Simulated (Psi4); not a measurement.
C₃H₇O₂, charge -1, quintet, at a GFN2-xTB geometry of the parent state (a state made from the parent by changing its charge; the spin is typed, not shown lowest) (a gas-phase anion, which may not be bound at this level); Psi4 with MP2/6-31G**.

Psi4 was given this input:
```
memory 2 GB

molecule mol {
-1 5
C     1.161482    1.074409   -0.013542
C     0.580902   -0.378986    0.119928
O     0.952450   -1.036895    1.184361
C    -0.990238   -0.236304    0.049198
O    -1.467246    0.336971   -1.172644
H     0.900451    1.650040    0.874144
H     2.247062    1.024744   -0.084834
H     0.761019    1.566734   -0.899474
H     0.855507   -0.890544   -0.871394
H    -1.315489    0.378829    0.901202
H    -1.413624   -1.242238    0.177075
H    -2.429437    0.357119   -1.123969
}

set {
  basis 6-31g**
  reference uhf
}

energy('mp2')
print_variables()
```

Output, abridged:

```
    SCF Algorithm Type (re)set to DF.

   => Loading Basis Set <=

    Name: 6-31G**
    Role: ORBITAL
    Keyword: BASIS

         ---------------------------------------------------------
                                   SCF
               by Justin Turney, Rob Parrish, Andy Simmonett
                          and Daniel G. A. Smith
                              UHF Reference
         ---------------------------------------------------------

  ==> Geometry <==

    Molecular point group: c1
    Full point group: C1

    Geometry (in Angstrom), charge = -1, multiplicity = 5:

       Center              X                  Y                   Z               Mass
    ------------   -----------------  -----------------  -----------------  -----------------
         C            1.156231311093     1.111971365693    -0.027122352079    12.000000000000
         C            0.575651311093    -0.341423634307     0.106347647921    12.000000000000
         O            0.947199311093    -0.999332634307     1.170780647921    15.994914619570
         C           -0.995488688907    -0.198741634307     0.035617647921    12.000000000000
         O           -1.472496688907     0.374533365693    -1.186224352079    15.994914619570
         H            0.895200311093     1.687602365693     0.860563647921     1.007825032230
         H            2.241811311093     1.062306365693    -0.098414352079     1.007825032230
         H            0.755768311093     1.604296365693    -0.913054352079     1.007825032230
         H            0.850256311093    -0.852981634307    -0.884974352079     1.007825032230
         H           -1.320739688907     0.416391365693     0.887621647921     1.007825032230
         H           -1.418874688907    -1.204675634307     0.163494647921     1.007825032230
         H           -2.434687688907     0.394681365693    -1.137549352079     1.007825032230

  Running in c1 symmetry.

  Rotational constants: A =      0.27244  B =      0.12239  C =      0.09239 [cm^-1]
  Rotational constants: A =   8167.58598  B =   3669.29159  C =   2769.64956 [MHz]
  Nuclear repulsion =  182.882977231785588

  Charge       = -1
  Multiplicity = 5
  Electrons    = 42
  Nalpha       = 23
  Nbeta        = 19

  ==> Algorithm <==

  SCF Algorithm Type is DF.
  DIIS enabled.
  MOM disabled.
  Fractional occupation disabled.
  Guess Type is SAD.
  Energy threshold   = 1.00e-08
  Density threshold  = 1.00e-08
  Integral threshold = 1.00e-12

  ==> Primary Basis <==

  Basis Set: 6-31G**
    Blend: 6-31G**
    Number of shells: 51
    Number of basis functions: 110
    Number of Cartesian functions: 110
    Spherical Harmonics?: false
    Max angular momentum: 2

   => Loading Basis Set <=

    Name: (6-31G** AUX)
    Role: JKFIT
    Keyword: DF_BASIS_SCF

  ==> Integral Setup <==

  SCF_SUBTYPE=INCORE selected. In-core MEM_DF algorithm will be used.
  Using in-core AOs.

  ==> MemDFJK: Density-Fitted J/K Matrices <==

    J tasked:                   Yes
    K tasked:                   Yes
    wK tasked:                   No
    Algorithm:                 Core
    Schwarz Cutoff:           1E-12
    Mask sparsity (%):       1.6694
    Fitting Condition:        1E-10

   => Auxiliary Basis Set <=

  Basis Set: (6-31G** AUX)
    Blend: CC-PVDZ-JKFIT
    Number of shells: 183
    Number of basis functions: 580
    Number of Cartesian functions: 580
    Spherical Harmonics?: false
    Max angular momentum: 3

  Minimum eigenvalue in the overlap matrix is 3.6839258919E-03.
  Reciprocal condition number of the overlap matrix is 5.2182322362E-04.
    Using symmetric orthogonalization.

  ==> Pre-Iterations <==

  SCF Guess: Superposition of Atomic Densities via on-the-fly atomic UHF (no occupation information).

   -------------------------
    Irrep   Nso     Nmo
   -------------------------
     A        110     110
   -------------------------
    Total     110     110
   -------------------------

  ==> Iterations <==

                           Total Energy        Delta E     RMS |[F,P]|

   @DF-UHF iter SAD:  -266.12409115313602   -2.66124e+02   0.00000e+00
   @DF-UHF iter   1:  -266.55351083818425   -4.29420e-01   4.93553e-03 ADIIS/DIIS
   @DF-UHF iter   2:  -266.69798881477743   -1.44478e-01   3.47329e-03 ADIIS/DIIS
   @DF-UHF iter   3:  -266.76288500134285   -6.48962e-02   9.34742e-04 ADIIS/DIIS
   @DF-UHF iter   4:  -266.78825834086285   -2.53733e-02   6.75131e-04 ADIIS/DIIS
   @DF-UHF iter   5:  -266.80125465620870   -1.29963e-02   4.13713e-04 ADIIS/DIIS
   @DF-UHF iter   6:  -266.81061852575004   -9.36387e-03   3.13619e-04 ADIIS/DIIS
   @DF-UHF iter   7:  -266.81488058497155   -4.26206e-03   1.91707e-04 ADIIS/DIIS
   @DF-UHF iter   8:  -266.81773003014797   -2.84945e-03   1.50814e-04 ADIIS/DIIS
   @DF-UHF iter   9:  -266.81918887501479   -1.45884e-03   1.23801e-04 ADIIS/DIIS
   @DF-UHF iter  10:  -266.82027126423714   -1.08239e-03   1.21200e-04 ADIIS/DIIS
   @DF-UHF iter  11:  -266.82162244489268   -1.35118e-03   1.15241e-04 ADIIS/DIIS
   @DF-UHF iter  12:  -266.82286983309609   -1.24739e-03   1.06086e-04 ADIIS/DIIS
   @DF-UHF iter  13:  -266.82574802666625   -2.87819e-03   6.33303e-05 DIIS
   @DF-UHF iter  14:  -266.82529178180135    4.56245e-04   6.57706e-05 DIIS
   @DF-UHF iter  15:  -266.82595233681275   -6.60555e-04   3.77882e-05 DIIS
   @DF-UHF iter  16:  -266.82589320210974    5.91347e-05   3.72381e-05 DIIS
   @DF-UHF iter  17:  -266.82602393260299   -1.30730e-04   2.62966e-05 DIIS
   @DF-UHF iter  18:  -266.82606846381702   -4.45312e-05   2.53743e-05 DIIS
   @DF-UHF iter  19:  -266.82613920889264   -7.07451e-05   1.87737e-05 DIIS
   @DF-UHF iter  20:  -266.82622865283952   -8.94439e-05   1.72626e-05 DIIS
   @DF-UHF iter  21:  -266.82630447855286   -7.58257e-05   1.20241e-05 DIIS
   @DF-UHF iter  22:  -266.82631127050161   -6.79195e-06   8.36623e-06 DIIS
   @DF-UHF iter  23:  -266.82632474623307   -1.34757e-05   5.06400e-06 DIIS
   @DF-UHF iter  24:  -266.82632732884764   -2.58261e-06   2.93898e-06 DIIS
   @DF-UHF iter  25:  -266.82632753998450   -2.11137e-07   1.54838e-06 DIIS
   @DF-UHF iter  26:  -266.82632766535176   -1.25367e-07   6.19553e-07 DIIS
   @DF-UHF iter  27:  -266.82632768362055   -1.82688e-08   3.51903e-07 DIIS
   @DF-UHF iter  28:  -266.82632768712546   -3.50491e-09   1.84275e-07 DIIS
   @DF-UHF iter  29:  -266.82632768908593   -1.96047e-09   9.53460e-08 DIIS
   @DF-UHF iter  30:  -266.82632768949276   -4.06828e-10   4.06682e-08 DIIS
   @DF-UHF iter  31:  -266.82632768955096   -5.82077e-11   2.36305e-08 DIIS
   @DF-UHF iter  32:  -266.82632768956734   -1.63709e-11   1.19546e-08 DIIS
   @DF-UHF iter  33:  -266.82632768957080   -3.46745e-12   5.87725e-09 DIIS
  Energy and wave function converged.

  ==> Post-Iterations <==

   @Spin Contamination Metric:   3.311547640E-02
   @S^2 Expected:                6.000000000E+00
   @S^2 Observed:                6.033115476E+00
   @S   Expected:                2.000000000E+00
   @S   Observed:                2.000000000E+00

    Orbital Energies [Eh]
    ---------------------

    Alpha Occupied:

[...]
    Alpha Virtual:

[...]
    Beta Occupied:

[...]
      19A     -0.206120

    Beta Virtual:

[...]
     110A      5.200436

    Final Occupation by Irrep:
              A
    DOCC [    19 ]
    SOCC [     4 ]
    NA   [    23 ]
    NB   [    19 ]

  @DF-UHF Final Energy:  -266.82632768957080

   => Energetics <=

    Nuclear Repulsion Energy =            182.8829772317855884
    One-Electron Energy =                -733.9734720443889273
    Two-Electron Energy =                 284.2641671230325073
    Total Energy =                       -266.8263276895708032

  UHF NO Occupations:
  HONO-2 :   21  A 1.0000000
  HONO-1 :   22  A 1.0000000
  HONO-0 :   23  A 1.0000000
  LUNO+0 :   24  A 0.0060135
  LUNO+1 :   25  A 0.0049764
  LUNO+2 :   26  A 0.0022661
  LUNO+3 :   27  A 0.0012558

Computation Completed

Properties will be evaluated at   0.000000,   0.000000,   0.000000 [a0]

Properties computed using the SCF density matrix

 Multipole Moments:

 ------------------------------------------------------------------------------------
     Multipole            Electronic (a.u.)      Nuclear  (a.u.)        Total (a.u.)
 ------------------------------------------------------------------------------------

 L = 1.  Multiply by 2.5417464519 to convert [e a0] to [Debye]
 Dipole X            :          2.6596989           -0.4068226            2.2528763
 Dipole Y            :         -2.5011517            2.9102973            0.4091456
 Dipole Z            :          3.5057162           -1.0522079            2.4535083
 Magnitude           :                                                    3.3559730

 ------------------------------------------------------------------------------------

  //>>>>>>>>>>>>>>>>>>>>>>>>>>>>>>>>>>>//
  //               DFMP2               //
  //<<<<<<<<<<<<<<<<<<<<<<<<<<<<<<<<<<<//

   => Loading Basis Set <=

    Name: (6-31G** AUX)
    Role: RIFIT
    Keyword: DF_BASIS_MP2

	 --------------------------------------------------------
	                          DF-MP2
	      2nd-Order Density-Fitted Moller-Plesset Theory

	        Rob Parrish, Justin Turney, Andy Simmonett,
	           Ed Hohenstein, and C. David Sherrill
	 --------------------------------------------------------

	 --------------------------------------------------------
	                 NBF =   110, NAUX =   378
	 --------------------------------------------------------
	   CLASS    FOCC     OCC    AOCC    AVIR     VIR    FVIR
	   ALPHA       0      23      23      87      87       0
	    BETA       0      19      19      91      91       0
	 --------------------------------------------------------

	-----------------------------------------------------------
	 ==================> DF-MP2 Energies <====================
	-----------------------------------------------------------
	 Reference Energy          =    -266.8263276895708032 [Eh]
	 Singles Energy            =      -0.0000000000000000 [Eh]
	 Same-Spin Energy          =      -0.2085811287702897 [Eh]
	 Opposite-Spin Energy      =      -0.5889347162352933 [Eh]
	 Correlation Energy        =      -0.7975158450055829 [Eh]
	 Total Energy              =    -267.6238435345763946 [Eh]
	-----------------------------------------------------------
	 ================> DF-SCS-MP2 Energies <==================
	-----------------------------------------------------------
	 SCS Same-Spin Scale       =       0.3333333333333333 [-]
	 SCS Opposite-Spin Scale   =       1.2000000000000000 [-]
	 SCS Same-Spin Energy      =      -0.0695270429234299 [Eh]
	 SCS Opposite-Spin Energy  =      -0.7067216594823519 [Eh]
	 SCS Correlation Energy    =      -0.7762487024057818 [Eh]
	 SCS Total Energy          =    -267.6025763919765836 [Eh]
	-----------------------------------------------------------

  Variable Map:
  ----------------------------------------------------------------------------
[...]
  Array Variable Map:
  ----------------------------------------------------------------------------
[...]
[...]
```
